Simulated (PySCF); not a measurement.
29Si chemical shifts

No solvent, fast rotation and ring inversion assumed for equivalent nuclei, one computed conformer, relativity neglected. GIAO PBE0/pcSseg-1 shieldings; coordinates at the GFN2-xTB level; PySCF.

Shieldings were converted by a linear fit to measured shifts: 29Si: δ = 279.94 − 0.822σ (rms 8.9 ppm, 72 shifts, 25.8 ppm with the 6 outliers that the fit left out vs TMS, solution or neat liquid). Occasional misses reach two or three times the rms, and more in compound classes unlike the fitted ones.

**Question.** Give the 29Si shifts of `C[S@](=O)c1coc([SiH3])c1`, `CCO[Si@H](F)[SiH3]`, `CC[Si@@H]1C[C@H](Cl)[SiH2]O1`, `CC(=O)[C@@H]1C[C@@H]1N([SiH3])[SiH3]`, `C[SiH2]O[SiH2]CF`, `C#C[Si@@H](F)[Si@@H](N)C#N`.

**Answer.** 
```json
{"compound": "C[S@](=O)c1coc([SiH3])c1", "environment": "silicon bonded to C, 3 H", "δ (ppm)": "-77.9"}
{"compound": "[CH3:1][CH2:2][O:3][Si@H:4]([F:5])[SiH3:6]", "environment": "Si4: silicon bonded to F, O, Si, H", "δ (ppm)": "-6.1"}
{"compound": "[CH3:1][CH2:2][O:3][Si@H:4]([F:5])[SiH3:6]", "environment": "Si6: silicon bonded to Si, 3 H", "δ (ppm)": "-108.6"}
{"compound": "[CH3:1][CH2:2][Si@@H:3]1[CH2:4][C@H:5]([Cl:6])[SiH2:7][O:8]1", "environment": "Si3: silicon bonded to 2 C, O, H, in a 5-membered ring", "δ (ppm)": "4.8"}
{"compound": "[CH3:1][CH2:2][Si@@H:3]1[CH2:4][C@H:5]([Cl:6])[SiH2:7][O:8]1", "environment": "Si7: silicon bonded to C, O, 2 H, in a 5-membered ring", "δ (ppm)": "-14.3"}
{"compound": "CC(=O)[C@@H]1C[C@@H]1N([SiH3])[SiH3]", "environment": "silicon bonded to N, 3 H (×2)", "δ (ppm)": "-46.3"}
{"compound": "[CH3:1][SiH2:2][O:3][SiH2:4][CH2:5][F:6]", "environment": "Si2: silicon bonded to C, O, 2 H", "δ (ppm)": "-22.4"}
{"compound": "[CH3:1][SiH2:2][O:3][SiH2:4][CH2:5][F:6]", "environment": "Si4: silicon bonded to C, O, 2 H", "δ (ppm)": "-35.6"}
{"compound": "[CH:1]#[C:2][Si@@H:3]([F:4])[Si@@H:5]([NH2:6])[C:7]#[N:8]", "environment": "Si3: silicon bonded to C, F, Si, H", "δ (ppm)": "-21.4"}
{"compound": "[CH:1]#[C:2][Si@@H:3]([F:4])[Si@@H:5]([NH2:6])[C:7]#[N:8]", "environment": "Si5: silicon bonded to C, N, Si, H", "δ (ppm)": "-58.4"}
```

Time and hardware: 6 timed runs behind this (PBE0/pcSseg-1 NMR shielding; inputs of 13 to 22 atoms) took 17 s to 2.5 min of wall time each (median 46 s), on one thread of various Arm Neoverse and Intel Xeon processors (where recorded). Some hosts were shared, so the times are rough.
